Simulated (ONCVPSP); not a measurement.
How hard is this erbium ONCV potential?

ONCVPSP 4.0.1 input, shortened (lines: element, Z, core and valence counts, functional; n l f; lmax; l rc ep ncon nbas qcut; lloc lpopt rc5 dvloc0; l nproj debl; icmod fcfact rcfact), Wu-Cohen, scalar-relativistic:

```
  Er 68.00    9    4  -118130      upf
    1    0    2.00
    2    0    2.00
    2    1    6.00
    3    0    2.00
    3    1    6.00
    3    2   10.00
    4    0    2.00
    4    1    6.00
    4    2   10.00
    4    3   12.00
    5    0    2.00
    5    1    6.00
    6    0    2.00
    3
    0    2.00    0.00    4    8    7.50
    1    2.05    0.00    3    6    7.00
    2    1.80    0.21    4    7    5.60
    3    1.05    0.00    4    9   14.10
    3    5    1.05    0.00
    0    2    3.10
    1    2    2.70
    2    2    0.70
    3    0    3.50
    0    0.00    0.00
```

In the d channel the program set the typed energies aside and used 0.050, 0.750 Ha.

Problem. For each optimised wave give the share of its norm inside rc, the residual kinetic energy above qcut (Ha) and the cutoffs (Ha) for errors of 10, 1, 0.1 and 0.01 mHa per electron.

Solution.

| wave | norm inside rc | residual KE | 10 mHa | 1 mHa | 0.1 mHa | 0.01 mHa |
| --- | --- | --- | --- | --- | --- | --- |
| 5s | 0.945 | 3.0e-08 | 12.4 | 16.5 | 19.8 | 22.4 |
| 6s | 0.048 | 1.5e-08 | 8.5 | 14.1 | 18.4 | 21.7 |
| 5p | 0.854 | 5.4e-07 | 5.9 | 12.7 | 17.4 | 20.5 |
| p projector 2 | 0.134 | 9.0e-07 | 6.3 | 14.9 | 19.0 | 22.0 |
| d projector 1 | 0.325 | 6.2e-06 | 7.1 | 9.8 | 12.1 | 14.6 |
| d projector 2 | 0.186 | 6.8e-06 | 7.4 | 10.2 | 12.5 | 14.9 |
| 4f | 0.768 | 8.9e-04 | 86.2 | 98.3 | 315.5 | not reached |

The occupied waves need 98 Ha and 316 Ha for 1 and 0.1 mHa. Note: ghosts flagged at negative energy: s at -557.1 eV, p at -126.5 eV; GHOST(+) flagged for d at 102.2 eV. A true bound ghost makes a file unfit for plane-wave use. Tests left out (the all-electron energies of this program are off by 10 to 40 meV for near-neutral 4f atoms).

Run time: the ONCVPSP run behind this took 7.2 s of wall time on one thread (processor not recorded).
